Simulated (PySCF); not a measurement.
Two-component Hartree-Fock for Pu⁸⁹⁺ (plutonium, charge +89)

Start: [He] 2s2 2p1; 2p3/2 filled at m_j = +3/2. Calculated with PySCF 2.14 in an uncontracted even-tempered set (16 s from 92 bohr⁻², ratio 2.4; 13 p from 120 bohr⁻², ratio 2.4; 5 d from 380 bohr⁻², ratio 2.6; 4 f from 570 bohr⁻², ratio 2.6): generalised Hartree-Fock with the X2C-1e Hamiltonian and a Gaussian nucleus; one run each with spin-orbit coupling (SO) screened by Boettger's factors, then bare. This is a chosen level, not necessarily the ground level.

| spinor shell | electrons | ε, screened SO (eV) | ε, bare SO (eV) | weight of nominal j (bare SO) | rms radius, bare SO (bohr) |
| --- | --- | --- | --- | --- | --- |
| 1s1/2 | 2 | -134797.7 | -134798.4 | 1.000 | 0.0147 |
| 2s1/2 | 2 | -33788.7 | -33789.0 | 1.000 | 0.0579 |
| 2p3/2 | 1 | -28862.4 | -28839.5 | 1.000 | 0.0569 |

```
   quantity   screened SO       bare SO
E (hartree)  -13723.74464  -13722.90452
        M_J           3/2           3/2
       ⟨J²⟩         3.750         3.750
       ⟨L²⟩         2.000         2.000
       ⟨S²⟩         0.750         0.750
```

Each row is a mean over spinors that exchange with the open shell spreads.

Breit and QED terms are absent; they matter most for the inner s and p1/2 levels.

Densities and radii are taken from the X2C orbitals without a picture-change correction, which distorts them close to the nucleus.
